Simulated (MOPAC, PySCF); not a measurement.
[Au(CO)(CN)], neutral singlet in the gas phase. 

Cartesian coordinates (Å):
```xyz
5

Au     0.0232     0.0692     0.0424
O      0.9893     2.4950     1.6855
C      0.6308     1.5945     1.0757
C     -0.5988    -1.4910    -1.0146
N     -0.9678    -2.4164    -1.6416
```
Charge 0, spin multiplicity 1.

All levels are single points at this geometry (PBE-D3(BJ)/def2-SVP); Pople sets use spherical d functions. Orbital energies aren't observables, and empty levels follow the basis.

```csv
level,HOMO (eV),LUMO (eV),gap (eV),dipole (D),"vertical IE, Delta-SCF (eV)"
B3LYP-D3(BJ)/def2-TZVP in PySCF,-8.69,-3.30,5.39,6.45,–
TPSSh-D3(BJ)/def2-TZVP in PySCF,-8.20,-3.46,4.74,6.30,–
B3LYP/LANL2DZ in PySCF,-8.81,-3.58,5.22,6.53,–
BP86/6-31G* (LANL2DZ on Au) in PySCF,-7.64,-4.00,3.64,5.96,–
M06-2X/6-31G* (LANL2DZ on Au) in PySCF,-9.90,-2.05,7.85,6.92,–
PBE/6-31G* (LANL2DZ on Au) in PySCF,-7.53,-3.89,3.65,5.96,10.83
HF/6-31G* (LANL2DZ on Au) in PySCF,-11.36,0.30,11.65,7.56,–
PM6 in MOPAC,-10.38,-1.57,8.82,7.17,–
PM7 in MOPAC,-10.46,-0.43,10.03,7.13,–
```
